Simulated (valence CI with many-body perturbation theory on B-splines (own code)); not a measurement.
# At XIV: E2, M1 decay

Level of theory: valence CI with perturbative core correlation (CI+MBPT): four valence electrons over a frozen Dirac-Fock core [Xe] 4f14, radial functions for each j: 7 s, 7 p, 8 d, 6 f, 4 g, 1 h, with the one-electron correlation potential Σ1 (screened to all orders), the two-electron term Σ2, the three-electron term Σ3, Breit, model QED; selected single and double excitations, second order for the rest, scaled by the run's own slope (own B-spline code, finite nucleus).

No measured levels were compared; by estimate terms of the open shell hold to 2 to 4 % of their energy, and close levels can change places. Excitations out of the core, of the other parity, are not computed and may begin above about 57.8 eV (a cautious bound); beyond it only levels of the ground parity were kept, without lifetimes.

Lines 51 to 100 of 120 in falling wavelength, among levels below 466410 cm⁻¹, chosen from the decays that carry over 1 % of a level's rate. Wavelengths and rates use the calculated energies, so an error of 2000 cm⁻¹ moves a line at 2265 Å by 4.5 % and its rate by three times that or more. Electric multipoles are in the length gauge, E1 and E2 with the static RPA response of the core. S is in atomic units (e²a₀⁴ for E2 and M2, e²a₀⁶ for E3), for M1 in squared Bohr magnetons. Weak lines are less certain than strong ones. Lines between different terms over intervals too small for the method are left out, as are lines whose strength nearly cancels.

Levels are named by their leading jj configuration (3d3/2^4 stands for four electrons in 3d with j = 3/2), which in mixed levels can hold well under half, so a name can repeat and another be missing. Letters in brackets count levels of one name in rising energy.

```tsv
λ vac (Å)	Upper	Lower	Type	A (s⁻¹)	S (a.u.)
2265	(5d3/2^2 5d5/2^2) J=1	(5d3/2^3 5d5/2) J=2	M1	1.32e+03	1.71e+00
2240	(5d3/2 5d5/2^3) J=2 [a]	(5d3/2^2 5d5/2^2) J=2 [b]	M1	4.10e+02	8.54e-01
2214	(5d3/2 5d5/2^3) J=2 [a]	(5d3/2^2 5d5/2^2) J=3 [b]	M1	6.33e+02	1.27e+00
2208	(5d3/2 5d5/2^3) J=2 [b]	(5d3/2 5d5/2^3) J=3 [a]	M1	3.06e+02	6.10e-01
2204	(5d3/2^2 5d5/2^2) J=4 [b]	(5d3/2^3 5d5/2) J=3	M1	1.62e+02	5.78e-01
2173	(5d3/2^2 5d5/2^2) J=3 [b]	(5d3/2^3 5d5/2) J=3	M1	8.16e+01	2.17e-01
2172	(5d3/2 5d5/2^3) J=6	(5d3/2^2 5d5/2^2) J=5	M1	6.88e+02	3.40e+00
2151	(5d3/2 5d5/2^3) J=3 [b]	(5d3/2^2 5d5/2^2) J=2 [b]	M1	3.40e+02	8.78e-01
2149	(5d3/2^2 5d5/2^2) J=2 [b]	(5d3/2^3 5d5/2) J=3	M1	3.98e+00	7.32e-03
2127	(5d3/2 5d5/2^3) J=3 [b]	(5d3/2^2 5d5/2^2) J=3 [b]	M1	6.70e+02	1.67e+00
2099	(5d3/2 5d5/2^3) J=3 [c]	(5d3/2^2 5d5/2^2) J=2 [c]	M1	4.15e+02	9.95e-01
2098	(5d3/2 5d5/2^3) J=3 [b]	(5d3/2^2 5d5/2^2) J=4 [b]	M1	2.41e+02	5.77e-01
2092	(5d3/2 5d5/2^3) J=1 [b]	(5d3/2^2 5d5/2^2) J=2 [c]	M1	5.80e+02	5.91e-01
2078	(5d3/2^2 5d5/2^2) J=4 [c]	(5d3/2^2 5d5/2^2) J=3 [a]	M1	5.03e+02	1.51e+00
2077	(5d3/2^2 5d5/2^2) J=4 [b]	(5d3/2^3 5d5/2) J=4	M1	1.23e+01	3.66e-02
2076	(5d3/2 5d5/2^3) J=3 [c]	(5d3/2 5d5/2^3) J=4 [a]	M1	3.74e+02	8.68e-01
2066	(5d3/2^2 5d5/2^2) J=2 [a]	(5d3/2^3 5d5/2) J=1	M1	1.32e+03	2.16e+00
2049	(5d3/2^2 5d5/2^2) J=3 [b]	(5d3/2^3 5d5/2) J=4	M1	6.39e+02	1.43e+00
1964	(5d3/2 5d5/2^3) J=1 [a]	(5d3/2^2 5d5/2^2) J=2 [a]	M1	1.27e+03	1.07e+00
1960	(5d3/2 5d5/2^3) J=0	(5d3/2^2 5d5/2^2) J=1	M1	1.65e+03	4.62e-01
1956	(5d3/2^2 5d5/2^2) J=4 [c]	(5d3/2^2 5d5/2^2) J=4 [a]	M1	9.39e+02	2.34e+00
1943	(5d3/2 5d5/2^3) J=4 [b]	(5d3/2 5d5/2^3) J=4 [a]	M1	8.66e+02	2.12e+00
1911	(5d3/2^2 5d5/2^2) J=3 [b]	(5d3/2^3 5d5/2) J=2	M1	4.05e+01	7.34e-02
1893	(5d3/2^2 5d5/2^2) J=2 [b]	(5d3/2^3 5d5/2) J=2	M1	1.41e+02	1.77e-01
1877	(5d3/2 5d5/2^3) J=5	(5d3/2^2 5d5/2^2) J=4 [a]	M1	1.90e+02	5.12e-01
1875	(5d3/2 5d5/2^3) J=2 [a]	(5d3/2^2 5d5/2^2) J=1	M1	4.85e+02	5.94e-01
1865	(5d3/2 5d5/2^3) J=2 [b]	(5d3/2^2 5d5/2^2) J=2 [c]	M1	5.70e+02	6.85e-01
1864	(5d3/2^2 5d5/2^2) J=2 [d]	(5d3/2^2 5d5/2^2) J=2 [a]	M1	1.16e+01	1.39e-02
1775	(5d3/2 5d5/2^3) J=1 [a]	(5d3/2^2 5d5/2^2) J=0 [a]	M1	1.46e+03	9.10e-01
1596	(5d3/2 5d5/2^3) J=4 [a]	(5d3/2^3 5d5/2) J=3	M1	3.98e+02	5.40e-01
1591	(5d3/2 5d5/2^3) J=2 [a]	(5d3/2^2 5d5/2^2) J=3 [a]	M1	8.24e+02	6.15e-01
1583	(5d3/2^2 5d5/2^2) J=2 [c]	(5d3/2^3 5d5/2) J=3	M1	1.66e+03	1.22e+00
1552	(5d3/2 5d5/2^3) J=1 [b]	(5d3/2^2 5d5/2^2) J=2 [b]	M1	6.73e+01	2.80e-02
1545	(5d3/2 5d5/2^3) J=3 [b]	(5d3/2^2 5d5/2^2) J=3 [a]	M1	2.43e+02	2.33e-01
1528	(5d3/2 5d5/2^3) J=3 [c]	(5d3/2^2 5d5/2^2) J=4 [b]	M1	5.91e+01	5.46e-02
1522	(5d3/2 5d5/2^3) J=3 [b]	(5d3/2^2 5d5/2^2) J=2 [a]	M1	4.04e+01	3.70e-02
1479	(5d3/2^2 5d5/2^2) J=2 [b]	(5d3/2^3 5d5/2) J=1	M1	1.02e+02	6.11e-02
1476	(5d3/2 5d5/2^3) J=3 [b]	(5d3/2^2 5d5/2^2) J=4 [a]	M1	3.01e+02	2.51e-01
1469	(5d3/2 5d5/2^3) J=4 [b]	(5d3/2^2 5d5/2^2) J=3 [b]	M1	5.09e+02	5.38e-01
1440	(5d3/2^2 5d5/2^2) J=2 [c]	(5d3/2^3 5d5/2) J=2	M1	3.48e+02	1.93e-01
1399	(5d3/2 5d5/2^3) J=3 [a]	(5d3/2^3 5d5/2) J=3	M1	8.12e+01	5.77e-02
1368	(5d3/2 5d5/2^3) J=1 [b]	(5d3/2^2 5d5/2^2) J=1	M1	2.95e+02	8.40e-02
1344	(5d3/2^2 5d5/2^2) J=0 [b]	(5d3/2^2 5d5/2^2) J=1	M1	4.68e+02	4.21e-02
1308	(5d3/2^2 5d5/2^2) J=4 [c]	(5d3/2^3 5d5/2) J=3	M1	8.06e+01	6.02e-02
1286	(5d3/2 5d5/2^3) J=3 [a]	(5d3/2^3 5d5/2) J=2	M1	2.57e+02	1.41e-01
1267	(5d3/2 5d5/2^3) J=2 [b]	(5d3/2^2 5d5/2^2) J=1	M1	3.21e+02	1.21e-01
1262	(5d3/2 5d5/2^3) J=4 [b]	(5d3/2^2 5d5/2^2) J=5	M1	8.73e+02	5.85e-01
1234	(5d3/2^2 5d5/2^2) J=2 [d]	(5d3/2^3 5d5/2) J=3	E2	9.44e+00	1.21e-01
1229	(5d3/2 5d5/2^3) J=5	(5d3/2^3 5d5/2) J=4	M1	1.43e+01	1.08e-02
1212	(5d3/2 5d5/2^3) J=3 [c]	(5d3/2^2 5d5/2^2) J=3 [a]	M1	1.86e+02	8.59e-02
```

Time and hardware: the calculation behind this needed 5.4 min (wall time) on one thread of Intel Xeon at 2.3 GHz. The host was shared, so the time is rough.
